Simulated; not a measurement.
`C=C[Si](F)(F)F` + H₂ → `C=C[SiH](F)F` + H–F at 500 K and 1 bar (hydrogenolysis of the Si–F bond).

Gas-phase electronic energies from the program, PBE0-D4/def2-TZVP geometries. CCSD(T)/CBS adds triple-zeta CCSD(T) − MP2 to the extrapolated MP2 energy (def2 sets, frozen cores). This one scheme is used for every species. Each species was taken in one conformer, which may not be the lowest.

```csv
species,CCSD(T)/CBS energy (Eh),H − E (kJ/mol),S (J/(mol·K))
`C=C[Si](F)(F)F`,-666.56968,182.1,405.9
H₂,-1.17544,41.0,145.5
`C=C[SiH](F)F`,-567.29655,191.9,382.8
H–F,-100.39570,39.4,188.7
```

H − E and S are ideal-gas, rigid-rotor, harmonic terms from PBE0-D4/def2-TZVP, for one conformer and one mirror image of each species. For small species the MP2-based limit differs from directly extrapolated CCSD(T) by up to some mEh (0.8 for H₂); such offsets cancel only in part. 1 Eh = 2625.50 kJ/mol, R = 8.31446 J/(mol·K).

Problem. By hand: ΔE, ΔH, ΔS and ΔG.

Solution. ΔE = (-567.29655) + (-100.39570) − (-666.56968) − (-1.17544) = 0.05287 Eh = 138.8 kJ/mol. Δ(H − E) = 191.9 + 39.4 − 182.1 − 41.0 = 8.2, so ΔH = 147.0 kJ/mol. ΔS = 382.8 + 188.7 − 405.9 − 145.5 = 20.1 J/(mol·K). ΔG = 147.0 − 500 × (20.1)/1000 = 136.9 kJ/mol.

Problem. By hand: the equilibrium constant, and the temperature at which ΔG would vanish if ΔH and ΔS stayed fixed.

Solution. log₁₀ K = −ΔG/(RT ln 10) = -14.3. ΔG = 0 at ΔH/ΔS = 7313 K, far beyond where these terms or the molecules hold.

ΔH outweighs TΔS. A doubt of 5 kJ/mol in ΔE shifts log₁₀ K by 0.5 here. Other conformers and mirror images would add mixing entropy, several J/(mol·K) or more a flexible species. These are equilibria of isolated gas molecules and say nothing of rates. Largest T1 diagnostic: 0.012 (customary marks: 0.02 for closed shells, 0.045 for open ones).

Wall-clock times of runs on species here (2 to 9 atoms): PBE0-D4/def2-TZVP relaxation (4 runs), 0.15 to 66 s each; PBE0-D4/def2-TZVP vibrational analysis (4 runs), 0.15 s to 3.5 min each. They ran on 2 to 4 threads of Intel Xeon Platinum 8259CL (where recorded). Some hosts were shared, so the times are rough. The program was a development build.
